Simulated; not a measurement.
Input:

Input:
```yaml
crystal:
  periodic: [false, false, false]
  atoms:
    - {symbol: K, position_ang: [-0.00000000, -0.00000000, -0.70776611]}
    - {symbol: F, position_ang: [0.00000000, 0.00000000, 1.49417289]}
basis:
  gaussian:
    orbitals: def2-TZVPD
hamiltonian:
  xc: {name: BHLYP}
magnetization: {spin_polarized: true, initial_magnetization: 2}
```

### Question
What final total energy does it print?

### Answer
-699.64258 Eh (BHLYP/def2-TZVPD). This is the unrestricted triplet (⟨S²⟩ = 2.002) at the given geometry, an excited state: the ground state of KF is a closed-shell singlet. The basis has 76 functions.
